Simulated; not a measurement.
Reactions of BrH₄InOSi, SMILES `[SiH3][O][InH][Br]`.

Calculated with an electronic-structure code (gas phase, PBE0-D4/def2-TZVP geometries, no zero-point term in ΔE). CBS: MP2 limit from def2 TZ/QZ plus the TZ coupled-cluster correction, frozen cores. This one scheme is used for every species. Functionals use def2-TZVPP. def2 core potentials past Kr. For Br, Ge, In, Se outer-core shells are correlated without core-valence functions, which leaves a few kJ/mol of doubt a bond. Scalar relativity is left out up to krypton. Each species was taken in one conformer, which may not be the lowest.

| reaction | ωB97M-V (kJ/mol) | r2SCAN-D4 (kJ/mol) | CCSD(T)/CBS(def2) (kJ/mol) |
| --- | --- | --- | --- |
| `[SiH3][O][InH][Br]` + `O[SiH3]` → `[SiH3][O][InH][O][SiH3]` + HBr | 88 | 89 | 84 |
| `[SiH3][O][InH][Br]` + CH₄ → `[CH3][InH][O][SiH3]` + HBr | 157 | 161 | 158 |
| `[SiH3][O][InH][Br]` + `CNC` → `C[N](C)[InH][Br]` + `O[SiH3]` | 37 | 36 | 32 |
| `[SiH3][O][InH][Br]` + H₂ → `[Br][InH2]` + `O[SiH3]` | 26 | 32 | 39 |
| `[SiH3][O][InH][Br]` + `[OH][GeH2][O][SiH3]` → `[SiH3][O][InH][O][SiH3]` + `[OH][GeH2][Br]` | 55 | 54 | 54 |
| `[SiH3][O][InH][Br]` + `OB(O)O[SiH3]` → `OB(O[SiH3])O[SiH3]` + `[OH][InH][Br]` | 31 | 30 | 32 |
| `[SiH3][O][InH][Br]` + `ClB[SeH]` → `[SiH3][Se]BCl` + `[OH][InH][Br]` | 51 | 48 | 50 |
| `[SiH3][O][InH][Br]` → `[OH][InH][Br]` + `[SiH2]` | 338 | 360 | 344 |
| `[SiH3][O][InH][Br]` + `BNCC` → `BN([SiH3])CC` + `[OH][InH][Br]` | 74 | 75 | 74 |
| `[SiH3][O][InH][Br]` + `NC(O)(F)F` → `NC(F)(F)O[SiH3]` + `[OH][InH][Br]` | 22 | 22 | 24 |

Largest T1 diagnostic: 0.015, for `[SiH3][O][InH][O][SiH3]`.

Wall-clock times of runs on species here (2 to 15 atoms): PBE0-D4/def2-TZVPP single point (22 runs), 0.05 to 9 s each on 2 to 4 threads, plus one NVIDIA H100 GPU for 2 of the runs; PBE0-D4/def2-TZVP vibrational analysis (18 runs), 0.15 s to 8 min each on 2 to 4 threads, plus one NVIDIA H100 GPU for 3 of the runs. They ran on various AMD EPYC, Arm Neoverse and Intel Xeon processors (where recorded). Some hosts and some GPUs were shared, and the program was a development build.
